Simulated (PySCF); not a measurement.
Trend along the halogens: MSb molecules

PBE0 with double-zeta basis sets in PySCF, for the lowest determinant that a PBE0 search found; no spin–orbit coupling. De refers to high-spin ground-configuration atoms. A positive dipole means M(−)Sb(+).

```tsv
M	basis	state (unpaired electrons)	Re (Å)	ωe (cm⁻¹)	De (eV)	μ (D)
F	def2-SVP	triplet (π ↑↑)	1.947	626	3.80	2.57
Cl	x2c-SVPall	triplet (π ↑↑)	2.371	371	3.06	2.29
Br	def2-SVP	triplet (π ↑↑)	2.512	261	2.74	2.09
I	def2-SVP	triplet (π ↑↑)	2.704	209	2.33	1.67
At	def2-SVP	triplet (π ↑↑)	2.793	181	2.13	1.19
```

Question: By what factor does the harmonic wavenumber vary along the series?

Answer: At PBE0 it runs from 181 cm⁻¹ (SbAt) to 626 cm⁻¹ (SbF), a factor of 3.46.

The rows differ in basis set, which adds steps of its own.

Down a group the atoms grow and get heavier, so bonds lengthen and wavenumbers fall; this series shows no clear exception.

Spin–orbit coupling is left out, which matters for elements this heavy, above all for dissociation energies. States were picked by a PBE0 search and need not be the measured ground states.
